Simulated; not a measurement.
Someone proposes this structure and relaxes it. [Sn(OH)3]+ (intended: SMILES [OH][Sn+]([OH])[OH]), bond Sn1-O2 stretched by 0.9 A.

```xyz
7

Sn    -0.1199    -0.0831     0.2393
O      2.3236    -0.6491    -0.8777
H      2.6450    -0.2001    -1.6798
O     -0.5660    -0.9081     1.8127
H     -1.4439    -0.7175     2.1955
O     -1.4569     1.0162    -0.4375
H     -1.3818     1.5418    -1.2526
```
Charge +1, spin multiplicity 1.

Question: Describe the outcome of relaxing it with PBE0/def2-TZVP with def2 ECPs, restricted.

Answer: After 9 energy evaluations the energy has fallen by 71.2 kcal/mol and the intended bonds are there. Against the start: Newly counted as bonds: Sn1–O2 (2.75 → 1.89 Å). The end point (Cs): minimum.

Final geometry:
```xyz
7

Sn     0.0635    -0.1129     0.1203
O      1.7719    -0.5217    -0.5752
H      2.0235    -0.0948    -1.4062
O     -0.3185    -0.9939     1.7397
H     -1.1868    -0.8044     2.1247
O     -1.2720     1.0352    -0.5863
H     -1.0815     1.4927    -1.4172
```

Bonds are judged by distance (1.2 times the sum of covalent radii, 1.32 for bridging hydrogen, 1.5 where pieces are held stiffly; atoms across a flat four-ring of two O, N, S or halogen bridges, and doubly bridged s-block atoms, are not joined).

The first relaxation and Hessian took about 4 core-minutes (a rough figure).
